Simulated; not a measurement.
Reactions of C5H8, SMILES `CC=C1CC1`.

Calculated with an electronic-structure code (gas phase, PBE0-D4/def2-TZVP geometries, no zero-point term in ΔE). CCSD(T)/CBS adds triple-zeta CCSD(T) − MP2 to the extrapolated MP2 energy (def2 sets, frozen cores). This one scheme is used for every species, atoms too. Functionals use def2-TZVPP. B3LYP here is the variant with VWN-RPA as its local correlation; programs differ in this. No spin–orbit coupling; open shells (•) take unrestricted orbitals. Spin–orbit coupling would lower the free atoms: a little for C. One conformer a species, not always the lowest.

```json
{"reaction": "`CC=C1CC1` + H₂ → `C=C1CC1` + CH₄", "PBE0-D4 (eV)": "-0.59", "MP2/CBS(def2) (eV)": "-0.55", "B3LYP-D4 (eV)": "-0.62", "ωB97M-V (eV)": "-0.61", "CCSD(T)/CBS(def2) (eV)": "-0.60"}
{"reaction": "`CC=C1CC1` + BH₃ → `BC=C1CC1` + CH₄", "PBE0-D4 (eV)": "-0.85", "MP2/CBS(def2) (eV)": "-0.81", "B3LYP-D4 (eV)": "-0.86", "ωB97M-V (eV)": "-0.83", "CCSD(T)/CBS(def2) (eV)": "-0.80"}
{"reaction": "`CC=C1CC1` + `N[SiH2]C=O` → `CN[SiH2]C=O` + `C=C1CC1`", "PBE0-D4 (eV)": "0.52", "MP2/CBS(def2) (eV)": "0.57", "B3LYP-D4 (eV)": "0.48", "ωB97M-V (eV)": "0.51", "CCSD(T)/CBS(def2) (eV)": "0.52"}
{"reaction": "`CC=C1CC1` → `CC=C=CC`", "PBE0-D4 (eV)": "-0.14", "MP2/CBS(def2) (eV)": "-0.18", "B3LYP-D4 (eV)": "-0.35", "ωB97M-V (eV)": "-0.22", "CCSD(T)/CBS(def2) (eV)": "-0.27"}
{"reaction": "`CC=C1CC1` → `C=C=CCC`", "PBE0-D4 (eV)": "-0.04", "MP2/CBS(def2) (eV)": "-0.10", "B3LYP-D4 (eV)": "-0.26", "ωB97M-V (eV)": "-0.15", "CCSD(T)/CBS(def2) (eV)": "-0.20"}
{"reaction": "`CC=C1CC1` → `C=CC1CC1`", "PBE0-D4 (eV)": "-0.32", "MP2/CBS(def2) (eV)": "-0.41", "B3LYP-D4 (eV)": "-0.33", "ωB97M-V (eV)": "-0.37", "CCSD(T)/CBS(def2) (eV)": "-0.40"}
{"reaction": "`CC=C1CC1` → `CC1=CC1C`", "PBE0-D4 (eV)": "0.56", "MP2/CBS(def2) (eV)": "0.47", "B3LYP-D4 (eV)": "0.57", "ωB97M-V (eV)": "0.54", "CCSD(T)/CBS(def2) (eV)": "0.51"}
{"reaction": "`CC=C1CC1` → `C=C1CC1C`", "PBE0-D4 (eV)": "0.05", "MP2/CBS(def2) (eV)": "0.03", "B3LYP-D4 (eV)": "0.04", "ωB97M-V (eV)": "0.03", "CCSD(T)/CBS(def2) (eV)": "0.02"}
{"reaction": "`CC=C1CC1` → 5 C• + 8 H•", "PBE0-D4 (eV)": "56.67", "MP2/CBS(def2) (eV)": "56.66", "B3LYP-D4 (eV)": "56.06", "ωB97M-V (eV)": "56.12", "CCSD(T)/CBS(def2) (eV)": "55.82"}
{"reaction": "`CC=C1CC1` → `C=CCC=C`", "PBE0-D4 (eV)": "-0.32", "MP2/CBS(def2) (eV)": "-0.48", "B3LYP-D4 (eV)": "-0.56", "ωB97M-V (eV)": "-0.48", "CCSD(T)/CBS(def2) (eV)": "-0.59"}
```

Largest T1 diagnostic: 0.014, for `N[SiH2]C=O`.

Wall times of runs on species here (2 to 13 atoms): PBE0-D4/def2-TZVPP single point (14 runs), 0.05 to 2.9 s each; B3LYP-D4/def2-TZVPP single point (14 runs), 0.1 to 5 s each; B97M-V/def2-TZVPP single point (9 runs), 0.15 to 10 s each; PBE0-D4/def2-TZVP relaxation (14 runs), 0.15 to 41 s each; CCSD(T)/def2-TZVPP single point (14 runs), 0.1 s to 3.1 min each; PBE0-D4/def2-TZVP vibrational analysis (9 runs), 0.15 s to 3 min each. They ran on 2 to 4 threads of various AMD EPYC, Arm Neoverse and Intel Xeon processors (where recorded). Some hosts were shared, and the program was a development build.
